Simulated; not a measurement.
Nudged elastic band run: AlH8NO2Si

The input (input.yaml):

```yaml
crystal:
  periodic: [false, false, false]
  atoms:
    - { symbol: Al, position_ang: [-0.168727, 0.466564, 0.207909] }
    - { symbol: "N", position_ang: [0.030542, -0.191663, 2.112915] }
    - { symbol: H, position_ang: [-0.497404, -1.067445, 2.13198] }
    - { symbol: H, position_ang: [0.981356, -0.375216, 2.431965] }
    - { symbol: H, position_ang: [1.303312, 0.637673, -0.377066] }
    - { symbol: O, position_ang: [-1.102416, -0.925931, -0.235843] }
    - { symbol: H, position_ang: [-1.401312, -1.121705, -1.123976] }
    - { symbol: O, position_ang: [-1.031154, 1.933254, 0.541931] }
    - { symbol: Si, position_ang: [-1.867364, 3.324988, 0.380045] }
    - { symbol: H, position_ang: [-3.335974, 3.106709, 0.58972] }
    - { symbol: H, position_ang: [-1.418855, 4.332114, 1.39654] }
    - { symbol: H, position_ang: [-1.691057, 3.938328, -0.976615] }
    - { symbol: H, position_ang: [-0.408846, 0.468129, 2.755695] }
basis:
  gaussian: { orbitals: def2-SVP }
hamiltonian:
  xc: pbe0
  dispersion: d4
neb:
  order_check: false
  images: 5
  f_tol: 0.05
  max_iterations: 60
  final_atoms:
    - { symbol: Al, position_ang: [-0.2334231, 0.39602976, 0.14632533] }
    - { symbol: "N", position_ang: [0.17633011, -0.07941099, 2.07375817] }
    - { symbol: H, position_ang: [-0.39718846, -0.90584601, 2.25813332] }
    - { symbol: H, position_ang: [1.14837655, -0.30237928, 2.28600775] }
    - { symbol: H, position_ang: [1.15830978, 0.40371352, -0.62836872] }
    - { symbol: O, position_ang: [-1.29641409, -0.96426952, -0.02465068] }
    - { symbol: H, position_ang: [-1.72205529, -1.22229534, -0.84256199] }
    - { symbol: O, position_ang: [-0.95864975, 1.94596186, 0.41664234] }
    - { symbol: Si, position_ang: [-1.86208269, 3.30263254, 0.36795637] }
    - { symbol: H, position_ang: [-3.13641876, 3.10471783, -0.39693435] }
    - { symbol: H, position_ang: [-2.23460418, 3.73483834, 1.75635355] }
    - { symbol: H, position_ang: [-1.12147899, 4.43874375, -0.26924622] }
    - { symbol: H, position_ang: [-0.12860013, 0.67336254, 2.69178514] }
  initial_path:
    images:
      - { positions_ang: [[-0.168727, 0.466564, 0.207909], [0.030542, -0.191663, 2.112915], [-0.497404, -1.067445, 2.13198], [0.981356, -0.375216, 2.431965], [1.303312, 0.637673, -0.377066], [-1.102416, -0.925931, -0.235843], [-1.401312, -1.121705, -1.123976], [-1.031154, 1.933254, 0.541931], [-1.867364, 3.324988, 0.380045], [-3.335974, 3.106709, 0.58972], [-1.418855, 4.332114, 1.39654], [-1.691057, 3.938328, -0.976615], [-0.408846, 0.468129, 2.755695]] }
      - { positions_ang: [[-0.10954082, 0.32244586, 0.1255523], [0.02404965, -0.14282215, 2.15176017], [-0.61928544, -0.82574887, 2.33806653], [0.94964437, -0.17846988, 2.54398103], [1.32187917, 0.44949185, -0.52457946], [-1.24610614, -0.59994642, -0.46641678], [-1.61276895, -1.01640784, -0.99879973], [-0.77661458, 1.94365889, 0.58959658], [-1.80877094, 3.16550398, 0.43935824], [-3.12470728, 2.75275292, 0.35115889], [-1.66906997, 3.95317109, 1.5619474], [-1.60824639, 3.98128089, -0.71886229], [-0.32836167, 0.72088867, 2.44243712]] }
      - { positions_ang: [[-0.05035465, 0.17832772, 0.0431956], [0.01755729, -0.0939813, 2.19060533], [-0.74116688, -0.58405274, 2.54415305], [0.91793274, 0.01827625, 2.65599706], [1.34044634, 0.26131071, -0.67209292], [-1.38979628, -0.27396185, -0.69699056], [-1.8242259, -0.91111067, -0.87362345], [-0.52207516, 1.95406379, 0.63726217], [-1.75017789, 3.00601996, 0.49867148], [-2.91344056, 2.39879685, 0.11259778], [-1.91928495, 3.57422818, 1.7273548], [-1.52543578, 4.02423377, -0.46110958], [-0.24787734, 0.97364834, 2.12917924]] }
      - { positions_ang: [[0.00883153, 0.03420958, -0.0391611], [0.01106494, -0.04514046, 2.2294505], [-0.86304832, -0.3423566, 2.75023958], [0.88622112, 0.21502237, 2.76801309], [1.35901351, 0.07312956, -0.81960638], [-1.53348641, 0.05202273, -0.92756434], [-2.03568285, -0.80581351, -0.74844718], [-0.26753575, 1.96446868, 0.68492775], [-1.69158483, 2.84653594, 0.55798472], [-2.70217384, 2.04484077, -0.12596333], [-2.16949992, 3.19528527, 1.89276219], [-1.44262517, 4.06718666, -0.20335686], [-0.16739301, 1.22640801, 1.81592135]] }
      - { positions_ang: [[-0.07192002, 0.15481631, 0.02266771], [0.06615333, -0.05656397, 2.17755306], [-0.7077617, -0.53018641, 2.58620416], [0.97360626, 0.04255515, 2.60734464], [1.29211227, 0.18332421, -0.7558605], [-1.45446231, -0.28674136, -0.62659312], [-1.93114033, -0.94464079, -0.77981878], [-0.49790708, 1.95829974, 0.59549928], [-1.74841745, 2.99856814, 0.49464194], [-2.84692215, 2.39813313, -0.216287], [-2.19120134, 3.37513629, 1.84729265], [-1.33557644, 4.19103902, -0.22531998], [-0.15446205, 1.04205952, 2.10787595]] }
      - { positions_ang: [[-0.15267156, 0.27542304, 0.08449652], [0.12124172, -0.06798748, 2.12565561], [-0.55247508, -0.71801621, 2.42216874], [1.0609914, -0.12991206, 2.4466762], [1.22521103, 0.29351887, -0.69211461], [-1.3754382, -0.62550544, -0.3256219], [-1.82659781, -1.08346807, -0.81119039], [-0.72827841, 1.9521308, 0.50607081], [-1.80525007, 3.15060034, 0.43129915], [-2.99167045, 2.75142548, -0.30661067], [-2.21290276, 3.55498731, 1.8018231], [-1.22852772, 4.31489138, -0.2472831], [-0.14153109, 0.85771103, 2.39983055]] }
      - { positions_ang: [[-0.2334231, 0.39602976, 0.14632533], [0.17633011, -0.07941099, 2.07375817], [-0.39718846, -0.90584601, 2.25813332], [1.14837655, -0.30237928, 2.28600775], [1.15830978, 0.40371352, -0.62836872], [-1.29641409, -0.96426952, -0.02465068], [-1.72205529, -1.22229534, -0.84256199], [-0.95864975, 1.94596186, 0.41664234], [-1.86208269, 3.30263254, 0.36795637], [-3.13641876, 3.10471783, -0.39693435], [-2.23460418, 3.73483834, 1.75635355], [-1.12147899, 4.43874375, -0.26924622], [-0.12860013, 0.67336254, 2.69178514]] }
```

Run as:

```bash
$ dft run input.yaml --threads 4 --pin off --max-ram 5120MiB --backend cpu --events-out ev --progress --plain --runs-dir out
```

Output, in part (warnings, iteration lines):

```
NEB end point (image 0): max|allowed force component| = 6.722e-3 eV/Å (the criterion of neb.relax_end_points is 1.000e-2)
NEB end point (image 6): max|allowed force component| = 1.571e-2 eV/Å (the criterion of neb.relax_end_points is 1.000e-2)
NEB iter   1: max|band force component| = 1.380e1 eV/Å  barrier→ = 2.9401 eV  barrier← = 2.9438 eV  Δτ_max = 0.1990 Å  (173 SCF iters)
NEB iter   2: max|band force component| = 2.208e0 eV/Å  barrier→ = 1.5434 eV  barrier← = 1.5472 eV  Δτ_max = 0.2000 Å  (143 SCF iters)
NEB iter   3: max|band force component| = 1.940e0 eV/Å  barrier→ = 1.1373 eV  barrier← = 1.1411 eV  Δτ_max = 0.1983 Å  (141 SCF iters)
NEB iter   4: max|band force component| = 1.260e0 eV/Å  barrier→ = 0.9034 eV  barrier← = 0.9072 eV  Δτ_max = 0.1993 Å  (137 SCF iters)
NEB iter   5: max|band force component| = 9.394e-1 eV/Å  barrier→ = 0.6449 eV  barrier← = 0.6486 eV  Δτ_max = 0.2000 Å  (138 SCF iters)
NEB iter   6: max|band force component| = 3.267e0 eV/Å  barrier→ = 0.7608 eV  barrier← = 0.7645 eV  Δτ_max = 0.1042 Å  (141 SCF iters)
NEB iter   7: max|band force component| = 5.644e-1 eV/Å  barrier→ = 0.3674 eV  barrier← = 0.3712 eV  Δτ_max = 0.2000 Å  (137 SCF iters)
NEB iter   8: max|band force component| = 9.770e-1 eV/Å  barrier→ = 0.2072 eV  barrier← = 0.2110 eV  Δτ_max = 0.0991 Å  (135 SCF iters)
NEB iter   9: max|band force component| = 2.698e-1 eV/Å  barrier→ = 0.1396 eV  barrier← = 0.1434 eV  CI = image 3  Δτ_max = 0.2000 Å  (141 SCF iters)
NEB iter  10: max|band force component| = 3.728e-1 eV/Å  barrier→ = 0.0859 eV  barrier← = 0.0897 eV  CI = image 3  Δτ_max = 0.1002 Å  (139 SCF iters)
NEB iter  11: max|band force component| = 2.963e-1 eV/Å  barrier→ = 0.0733 eV  barrier← = 0.0771 eV  CI = image 3  Δτ_max = 0.1002 Å  (139 SCF iters)
NEB iter  12: max|band force component| = 1.962e-1 eV/Å  barrier→ = 0.0584 eV  barrier← = 0.0622 eV  CI = image 3  Δτ_max = 0.0992 Å  (139 SCF iters)
NEB iter  13: max|band force component| = 1.707e-1 eV/Å  barrier→ = 0.0438 eV  barrier← = 0.0476 eV  CI = image 3  Δτ_max = 0.1007 Å  (138 SCF iters)
NEB iter  14: max|band force component| = 2.856e-1 eV/Å  barrier→ = 0.0419 eV  barrier← = 0.0456 eV  CI = image 3  Δτ_max = 0.0507 Å  (134 SCF iters)
NEB iter  15: max|band force component| = 1.979e-1 eV/Å  barrier→ = 0.0423 eV  barrier← = 0.0461 eV  CI = image 3  Δτ_max = 0.0501 Å  (139 SCF iters)
NEB iter  16: max|band force component| = 8.905e-2 eV/Å  barrier→ = 0.0363 eV  barrier← = 0.0400 eV  CI = image 3  Δτ_max = 0.1003 Å  (144 SCF iters)
NEB iter  17: max|band force component| = 7.705e-2 eV/Å  barrier→ = 0.0289 eV  barrier← = 0.0326 eV  CI = image 3  Δτ_max = 0.1012 Å  (142 SCF iters)
NEB iter  18: max|band force component| = 1.270e-1 eV/Å  barrier→ = 0.0382 eV  barrier← = 0.0420 eV  CI = image 3  Δτ_max = 0.0501 Å  (140 SCF iters)
NEB iter  19: max|band force component| = 9.971e-2 eV/Å  barrier→ = 0.0364 eV  barrier← = 0.0401 eV  CI = image 3  Δτ_max = 0.1001 Å  (144 SCF iters)
NEB iter  20: max|band force component| = 1.149e-1 eV/Å  barrier→ = 0.0387 eV  barrier← = 0.0425 eV  CI = image 3  Δτ_max = 0.0494 Å  (138 SCF iters)
NEB iter  21: max|band force component| = 1.120e-1 eV/Å  barrier→ = 0.0408 eV  barrier← = 0.0445 eV  CI = image 3  Δτ_max = 0.0501 Å  (140 SCF iters)
NEB iter  22: max|band force component| = 2.299e-1 eV/Å  barrier→ = 0.0363 eV  barrier← = 0.0401 eV  CI = image 3  Δτ_max = 0.0251 Å  (138 SCF iters)
NEB iter  23: max|band force component| = 1.295e-1 eV/Å  barrier→ = 0.0341 eV  barrier← = 0.0379 eV  CI = image 3  Δτ_max = 0.0500 Å  (144 SCF iters)
NEB iter  24: max|band force component| = 1.283e-1 eV/Å  barrier→ = 0.0387 eV  barrier← = 0.0424 eV  CI = image 3  Δτ_max = 0.0996 Å  (136 SCF iters)
NEB iter  25: max|band force component| = 1.067e-1 eV/Å  barrier→ = 0.0461 eV  barrier← = 0.0499 eV  CI = image 3  Δτ_max = 0.0996 Å  (140 SCF iters)
NEB iter  26: max|band force component| = 1.336e-1 eV/Å  barrier→ = 0.0527 eV  barrier← = 0.0565 eV  CI = image 3  Δτ_max = 0.0995 Å  (140 SCF iters)
NEB iter  27: max|band force component| = 1.911e-1 eV/Å  barrier→ = 0.0638 eV  barrier← = 0.0676 eV  CI = image 3  Δτ_max = 0.1975 Å  (141 SCF iters)
NEB iter  28: max|band force component| = 4.321e-1 eV/Å  barrier→ = 0.0987 eV  barrier← = 0.1025 eV  CI = image 3  Δτ_max = 0.2000 Å  (139 SCF iters)
NEB iter  29: max|band force component| = 6.295e-1 eV/Å  barrier→ = 0.1475 eV  barrier← = 0.1513 eV  CI = image 3  Δτ_max = 0.1991 Å  (137 SCF iters)
NEB iter  30: max|band force component| = 7.690e-1 eV/Å  barrier→ = 0.1925 eV  barrier← = 0.1963 eV  CI = image 3  Δτ_max = 0.1978 Å  (137 SCF iters)
NEB iter  31: max|band force component| = 9.363e-1 eV/Å  barrier→ = 0.2531 eV  barrier← = 0.2569 eV  CI = image 3  Δτ_max = 0.1984 Å  (136 SCF iters)
NEB iter  32: max|band force component| = 1.160e0 eV/Å  barrier→ = 0.2578 eV  barrier← = 0.2615 eV  CI = image 3  Δτ_max = 0.1991 Å  (137 SCF iters)
NEB iter  33: max|band force component| = 7.257e-1 eV/Å  barrier→ = 0.1481 eV  barrier← = 0.1519 eV  CI = image 3  Δτ_max = 0.2000 Å  (140 SCF iters)
NEB iter  34: max|band force component| = 4.183e-1 eV/Å  barrier→ = 0.0802 eV  barrier← = 0.0839 eV  CI = image 3  Δτ_max = 0.1995 Å  (138 SCF iters)
NEB iter  35: max|band force component| = 2.007e-1 eV/Å  barrier→ = 0.0352 eV  barrier← = 0.0389 eV  CI = image 3  Δτ_max = 0.1761 Å  (137 SCF iters)
NEB iter  36: max|band force component| = 2.614e-1 eV/Å  barrier→ = 0.0352 eV  barrier← = 0.0390 eV  CI = image 3  Δτ_max = 0.0883 Å  (140 SCF iters)
NEB iter  37: max|band force component| = 2.547e-1 eV/Å  barrier→ = 0.0381 eV  barrier← = 0.0419 eV  CI = image 3  Δτ_max = 0.0882 Å  (133 SCF iters)
NEB iter  38: max|band force component| = 2.083e-1 eV/Å  barrier→ = 0.0320 eV  barrier← = 0.0358 eV  CI = image 3  Δτ_max = 0.0882 Å  (142 SCF iters)
NEB iter  39: max|band force component| = 1.689e-1 eV/Å  barrier→ = 0.0204 eV  barrier← = 0.0241 eV  CI = image 3  Δτ_max = 0.0406 Å  (135 SCF iters)
NEB iter  40: max|band force component| = 9.739e-2 eV/Å  barrier→ = 0.0118 eV  barrier← = 0.0156 eV  CI = image 3  Δτ_max = 0.0445 Å  (142 SCF iters)
NEB iter  41: max|band force component| = 6.464e-2 eV/Å  barrier→ = 0.0079 eV  barrier← = 0.0117 eV  CI = image 3  Δτ_max = 0.0343 Å  (137 SCF iters)
NEB iter  42: max|band force component| = 5.388e-2 eV/Å  barrier→ = 0.0047 eV  barrier← = 0.0085 eV  CI = image 3  Δτ_max = 0.0443 Å  (138 SCF iters)
NEB iter  43: max|band force component| = 8.171e-1 eV/Å  barrier→ = 0.0020 eV  barrier← = 0.0058 eV  CI = image 4  Δτ_max = 0.0221 Å  (136 SCF iters)
NEB iter  44: max|band force component| = 1.277e-1 eV/Å  barrier→ = 0.0033 eV  barrier← = 0.0070 eV  CI = image 3  Δτ_max = 0.0442 Å  (124 SCF iters)
NEB iter  45: max|band force component| = 6.294e-1 eV/Å  barrier→ = 0.0011 eV  barrier← = 0.0049 eV  CI = image 4  Δτ_max = 0.0444 Å  (142 SCF iters)
NEB iter  46: max|band force component| = 1.184e-1 eV/Å  barrier→ = 0.0037 eV  barrier← = 0.0075 eV  CI = image 3  Δτ_max = 0.0526 Å  (129 SCF iters)
NEB iter  47: max|band force component| = 5.647e-2 eV/Å  barrier→ = 0.0004 eV  barrier← = 0.0042 eV  CI = image 3  Δτ_max = 0.0879 Å  (144 SCF iters)
NEB iter  48: max|band force component| = 7.682e-1 eV/Å  barrier→ = 0.0006 eV  barrier← = 0.0044 eV  CI = image 4  Δτ_max = 0.0887 Å  (128 SCF iters)
NEB iter  49: max|band force component| = 1.756e-1 eV/Å  barrier→ = 0.0043 eV  barrier← = 0.0080 eV  CI = image 3  Δτ_max = 0.1764 Å  (135 SCF iters)
NEB iter  50: max|band force component| = 7.339e-1 eV/Å  barrier→ = 0.0162 eV  barrier← = 0.0200 eV  CI = image 4  Δτ_max = 0.0884 Å  (134 SCF iters)
NEB iter  51: max|band force component| = 2.432e-1 eV/Å  barrier→ = 0.0015 eV  barrier← = 0.0052 eV  CI = image 3  Δτ_max = 0.1032 Å  (121 SCF iters)
NEB iter  52: max|band force component| = 7.263e-1 eV/Å  barrier→ = 0.0024 eV  barrier← = 0.0061 eV  CI = image 4  Δτ_max = 0.1760 Å  (137 SCF iters)
NEB iter  53: max|band force component| = 5.801e-1 eV/Å  barrier→ = 0.0047 eV  barrier← = 0.0084 eV  CI = image 3  Δτ_max = 0.1739 Å  (128 SCF iters)
NEB iter  54: max|band force component| = 8.034e-1 eV/Å  barrier→ = 0.0110 eV  barrier← = 0.0148 eV  CI = image 4  Δτ_max = 0.1990 Å  (137 SCF iters)
NEB iter  55: max|band force component| = 5.519e-1 eV/Å  barrier→ = 0.0117 eV  barrier← = 0.0154 eV  CI = image 3  Δτ_max = 0.1804 Å  (124 SCF iters)
NEB iter  56: max|band force component| = 6.080e-1 eV/Å  barrier→ = 0.0105 eV  barrier← = 0.0142 eV  CI = image 4  Δτ_max = 0.1956 Å  (131 SCF iters)
NEB iter  57: max|band force component| = 5.267e-1 eV/Å  barrier→ = 0.0149 eV  barrier← = 0.0186 eV  CI = image 3  Δτ_max = 0.2000 Å  (142 SCF iters)
NEB iter  58: max|band force component| = 2.948e-1 eV/Å  barrier→ = 0.0174 eV  barrier← = 0.0212 eV  CI = image 4  Δτ_max = 0.1102 Å  (134 SCF iters)
NEB iter  59: max|band force component| = 2.818e-1 eV/Å  barrier→ = 0.0072 eV  barrier← = 0.0110 eV  CI = image 2  Δτ_max = 0.1362 Å  (126 SCF iters)
NEB iter  60: max|band force component| = 9.355e-2 eV/Å  barrier→ = 0.0046 eV  barrier← = 0.0083 eV  CI = image 3  Δτ_max = 0.0485 Å  (134 SCF iters)
Error: NEB band did not converge after 60 iterations: max|band force component| = 9.35e-2 eV/Å (threshold 5.0e-2); raise `neb.max_iterations` in a new run, which can start from the last band evaluated (`neb.initial_path`, with `crystal.atoms` and `neb.final_atoms` set to its first and last images), …
```

It did not converge within its limit. The band didn't meet its force threshold, so its energies are provisional: the largest band force was still 0.09 eV/Å, and over the last iterations the top moved between 0.00 and 0.02 eV.

Final band:

```csv
image,path coordinate (Å),energy (eV)
0,0.00,0.000
1,0.51,-0.001
2,1.02,-0.001
3,1.52,0.005
4,2.02,-0.001
5,2.51,-0.004
6,3.01,-0.004
```

The run took 6.9 min on 4 threads of Arm Neoverse V2, with other jobs on the host, peak memory 0.28 GiB.
